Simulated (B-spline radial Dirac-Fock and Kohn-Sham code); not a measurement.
# Bh⁹⁴⁺: scattering cross sections and density moments

System: Bh⁹⁴⁺, configuration [Ne] 3s2 3p1 (predicted ground configuration).

Model: configuration-average Dirac-Fock orbitals. Program: an atomic code on a B-spline grid.

- Sum of ⟨r⟩: 0.6919 bohr
- Sum of ⟨r²⟩: 0.06066 bohr²
- Sum of ⟨1/r⟩: 667.31 per bohr
- Langevin diamagnetic susceptibility: -0.0480 × 10⁻⁶ cm³/mol
- Lamb shielding (α²/3)Σ⟨1/r⟩: 11850 ppm

Coherent scattering is the Thomson cross section weighted by f₀², without anomalous dispersion; incoherent scattering is Klein-Nishina weighted by S. The Lamb formula is the non-relativistic shielding expression. Electron correlation is left out. A dash stands where the photon energy is too low for the impulse approximation behind that column.

| hν (keV) | coherent (b) | incoherent (b) | incoherent per electron (b) |
| --- | --- | --- | --- |
| 2 | 112.3 | – | – |
| 10 | 110.0 | – | – |
| 17.4793 | 105.3 | – | – |
| 20 | 103.3 | – | – |
| 30 | 93.91 | – | – |
| 50 | 73.83 | – | – |
| 100 | 40.91 | 2.604 | 0.200 |
| 500 | 3.939 | 3.126 | 0.240 |

Values without a named source are computed, but for edge energies of neutral atoms, which are taken from tables.
